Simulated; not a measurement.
Results of a calculation; reference values are marked as such.
All-electron atom: U4+ in [Rn] 5f2 (the NIST ground configuration). Code: a radial shooting solver on a logarithmic mesh with Libxc functionals. Model: non-relativistic Kohn-Sham, PBEsol, spin-polarised, spherical densities, point nucleus; open shells are filled with parallel spins first (spin-orbit coupling, left out, can overturn this in heavy ions); relativity is left out, which matters for an element this heavy.

Unscreened Slater integrals over Kohn-Sham orbitals (hartree). They are taken over the spin-up orbitals. Empty in this configuration: 6d.

integral      value
F0(5f,5f)   0.74426
F2(5f,5f)   0.37673
F4(5f,5f)   0.24756
F6(5f,5f)   0.18222
F0(5f,6p)   0.57453
F2(5f,6p)   0.24986
G2(5f,6p)   0.14710
G4(5f,6p)   0.11274
F0(5f,6s)   0.61441
G3(5f,6s)   0.15678
F0(5f,5d)   0.85198
F2(5f,5d)   0.41497
F4(5f,5d)   0.26997
G1(5f,5d)   0.49927
G3(5f,5d)   0.30976
G5(5f,5d)   0.22141
F0(5f,6d)   0.47774
F2(5f,6d)   0.17195
F4(5f,6d)  0.094085
G1(5f,6d)  0.086116
G3(5f,6d)  0.070836
G5(5f,6d)  0.055350
F0(6p,6p)   0.50345
F2(6p,6p)   0.27826
F0(6p,6s)   0.52573
G1(6p,6s)   0.36388
F0(6p,5d)   0.61259
F2(6p,5d)   0.20172
G1(6p,5d)  0.053723
G3(6p,5d)  0.053770
F0(6p,6d)   0.43888
F2(6p,6d)   0.22824
G1(6p,6d)   0.26859
G3(6p,6d)   0.17071
F0(6s,6s)   0.55251
F0(6s,5d)   0.66210
G2(6s,5d)  0.075126
F0(6s,6d)   0.45159
G2(6s,6d)   0.18529
F0(5d,5d)    1.0264
F2(5d,5d)   0.54590
F4(5d,5d)   0.37256
F0(5d,6d)   0.49936
F2(5d,6d)   0.12787
F4(5d,6d)  0.058003
G0(5d,6d)  0.024126
G2(5d,6d)  0.031970
G4(5d,6d)  0.027656
F0(6d,6d)   0.39773
F2(6d,6d)   0.21763
F4(6d,6d)   0.14852

Derived for the open shells (J is the average intra-shell exchange parameter used in DFT+U). 5f: F4/F2 = 0.657, F6/F2 = 0.484, J = (286 F2 + 195 F4 + 250 F6)/6435 = 0.03132 hartree.

Cost: the calculation behind this took 0.38 s of wall time on one thread (processor not recorded).
